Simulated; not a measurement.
The numbers below are computed, except where a source is named.
All-electron atom: Cn I in [Rn] 5f14 6d10 7s1 7p1 (a chosen configuration; the ground configuration is not known). Level of theory: Dirac Kohn-Sham, PBE, spin-unpolarised, spherical densities, point nucleus; open shells fill j = l - 1/2 first (a radial shooting solver on a logarithmic mesh with Libxc functionals).

Unscreened Slater integrals over Kohn-Sham orbitals (eV). Large and small components are both included. Empty in this configuration: 7p3/2.

| integral | value |
|---|---|
| F0(7p1/2,7p1/2) | 7.6526 |
| F0(7p1/2,6d5/2) | 9.2782 |
| G3(7p1/2,6d5/2) | 2.0584 |
| F0(7p1/2,7s1/2) | 8.6436 |
| G1(7p1/2,7s1/2) | 5.4084 |
| F0(7p1/2,6d3/2) | 9.4260 |
| G1(7p1/2,6d3/2) | 2.4932 |
| F0(7p1/2,7p3/2) | 5.8429 |
| G2(7p1/2,7p3/2) | 2.3733 |
| F0(6d5/2,6d5/2) | 13.690 |
| F2(6d5/2,6d5/2) | 7.1463 |
| F4(6d5/2,6d5/2) | 4.7414 |
| F0(6d5/2,7s1/2) | 11.396 |
| G2(6d5/2,7s1/2) | 4.2897 |
| F0(6d5/2,6d3/2) | 14.258 |
| F2(6d5/2,6d3/2) | 7.4401 |
| G2(6d5/2,6d3/2) | 7.3935 |
| G4(6d5/2,6d3/2) | 4.9225 |
| F0(6d5/2,7p3/2) | 6.4075 |
| F2(6d5/2,7p3/2) | 1.7026 |
| G1(6d5/2,7p3/2) | 0.80468 |
| G3(6d5/2,7p3/2) | 0.59152 |
| F0(7s1/2,7s1/2) | 10.185 |
| F0(7s1/2,6d3/2) | 11.680 |
| G2(7s1/2,6d3/2) | 3.8022 |
| F0(7s1/2,7p3/2) | 6.2217 |
| G1(7s1/2,7p3/2) | 2.0510 |
| F0(6d3/2,6d3/2) | 14.907 |
| F2(6d3/2,6d3/2) | 7.8484 |
| F0(6d3/2,7p3/2) | 6.4522 |
| F2(6d3/2,7p3/2) | 1.5413 |
| G1(6d3/2,7p3/2) | 0.56515 |
| G3(6d3/2,7p3/2) | 0.44671 |
| F0(7p3/2,7p3/2) | 4.9308 |
| F2(7p3/2,7p3/2) | 2.4919 |

Timing: the run behind this took 0.24 s on one thread (processor not recorded).
